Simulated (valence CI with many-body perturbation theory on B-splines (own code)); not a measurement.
## From CI to CI+MBPT in Am44+

Computed by configuration interaction combined with many-body perturbation theory (CI+MBPT): five valence electrons over a frozen Dirac-Fock core [Kr] 4d10, radial functions for each j: 7 s, 7 p, 7 d, 7 f, 4 g, 2 h, with the one-electron correlation potential Σ1 (screened to all orders), the two-electron term Σ2, the three-electron term Σ3, Breit, model QED; selected single and double excitations, second order for the rest, scaled by the run's own slope (own B-spline code, finite nucleus).

The last digits are not significant, and no measured levels were compared; by estimate large intervals hold to a few tenths of a per cent, small ones and those within an open d or f shell to about a per cent. Among the levels kept, up to 540 cm⁻¹ of a level comes from second order outside the variational space, and about a tenth of that is noise between levels of different J, which matters for small intervals. Only levels of the ground parity were solved; by the run's estimate the other parity begins above the list, which can be wrong where configurations are misplaced.

Each rung adds one term. CI alone is the Dirac-Coulomb CI over the frozen core; QED comes last and gives the full result, which names the levels. Energies are above (4f5/2^5) J=5/2 on the same rung, in cm⁻¹.

Levels are named by their leading jj configuration (3d3/2^4 stands for four electrons in 3d with j = 3/2), which in mixed levels can hold well under half, so a name can repeat and another be missing. Letters in brackets count levels of one name in rising energy.

```tsv
Level	CI alone
(4f5/2^4 4f7/2) J=7/2 [a]	101263
(4f5/2^4 4f7/2) J=5/2 [a]	113395
(4f5/2^4 4f7/2) J=3/2 [a]	119815
(4f5/2^4 4f7/2) J=1/2	133809
(4f5/2^4 4f7/2) J=9/2 [a]	146470
(4f5/2^4 4f7/2) J=15/2	150872
(4f5/2^4 4f7/2) J=11/2 [a]	161690
(4f5/2^4 4f7/2) J=13/2	169245
(4f5/2^4 4f7/2) J=7/2 [b]	170705
(4f5/2^4 4f7/2) J=9/2 [b]	194252
(4f5/2^4 4f7/2) J=5/2 [b]	210032
(4f5/2^4 4f7/2) J=11/2 [b]	220133
(4f5/2^4 4f7/2) J=3/2 [b]	233500
(4f5/2^3 4f7/2^2) J=9/2 [a]	238870
(4f5/2^3 4f7/2^2) J=5/2 [a]	241463
(4f5/2^3 4f7/2^2) J=15/2 [a]	254515
```

Problem. What do these energies become with core correlation, Breit and QED?

Solution. (4f5/2^4 4f7/2) J=7/2 [a] 101656 (+394); (4f5/2^4 4f7/2) J=5/2 [a] 113531 (+136); (4f5/2^4 4f7/2) J=3/2 [a] 120277 (+462); (4f5/2^4 4f7/2) J=1/2 133326 (-483); (4f5/2^4 4f7/2) J=9/2 [a] 144119 (-2351); (4f5/2^4 4f7/2) J=15/2 144369 (-6502); (4f5/2^4 4f7/2) J=11/2 [a] 157636 (-4054); (4f5/2^4 4f7/2) J=13/2 163109 (-6137); (4f5/2^4 4f7/2) J=7/2 [b] 168471 (-2233); (4f5/2^4 4f7/2) J=9/2 [b] 189970 (-4281); (4f5/2^4 4f7/2) J=5/2 [b] 207409 (-2623); (4f5/2^4 4f7/2) J=11/2 [b] 214638 (-5495); (4f5/2^4 4f7/2) J=3/2 [b] 229268 (-4232); (4f5/2^3 4f7/2^2) J=9/2 [a] 238108 (-762); (4f5/2^3 4f7/2^2) J=5/2 [a] 241727 (+264); (4f5/2^3 4f7/2^2) J=15/2 [a] 249391 (-5124).

Problem. How does the ionisation energy move along the ladder, and which term matters most?

Solution. CI alone 2158.0, + Σ1 2161.7, + Σ2 2175.9, + Σ3 2176.0, + Breit 2174.9, + QED 2175.1 eV. The largest step is Σ2, 14.2 eV. NIST lists 2160 ± 110 eV (theoretical).

Run time: the calculation behind this took 9.5 min on one thread of Intel Xeon at 2.3 GHz. The host was shared with other jobs, which can slow a run.
